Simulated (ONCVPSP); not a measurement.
**americium (Am): excitation energies, all-electron against ONCV**

americium (Am), optimised norm-conserving Vanderbilt (ONCV), made with ONCVPSP 4.0.1 (LDA (Perdew-Zunger), scalar-relativistic). Core [Xe] 4f14 5d10, reference 5f7 6s2 6p6 7s2. Waves: 6s+7s: rc 2.65 bohr, ncon 4, nbas 7, qcut 5.8 1/bohr, 2 projectors; 6p: rc 1.95 bohr, ncon 3, nbas 6, qcut 3.4 1/bohr, 2 projectors, debl 1.9 Ha; d scattering state at 0.27 Ha: rc 2.55 bohr, ncon 3, nbas 7, qcut 3.7 1/bohr, 1 projector; 5f: rc 1.10 bohr, ncon 4, nbas 7, qcut 11.2 1/bohr, 2 projectors, debl 3.5 Ha. Local part: polynomial inside 0.80 bohr (lpopt 3, dvloc0 6 Ha). Core correction: Teter function, fcfact 4.5, rcfact 1.75.

In the d channel the program set the typed energies aside and used 0.050 Ha.

Energies are relative to the spin-unpolarised reference configuration 5f7 6s2 6p6 7s2; without spin polarisation the order of configurations can differ from experiment. Not all tests gave a result: 1 of 4 tests not solved or not reliable.

```csv
valence configuration,charge,ΔE all-electron (eV),error AE − PS (meV)
5f7 6s2 6p6 7s1,+1,6.647,-5.3
5f7 6s2 6p6 7s0,+2,18.786,-17
5f7 6s1 6p6 7s2,+1,56.310,-180
```

Note: ghosts flagged at negative energy: s at -335.2 eV, p at -120.1 eV, d at -75.8 eV; GHOST(+) flags only above 600 eV. A true bound ghost makes a file unfit for plane-wave use.

The ONCVPSP run behind this needed 3.9 s (wall time) on one thread (processor not recorded).
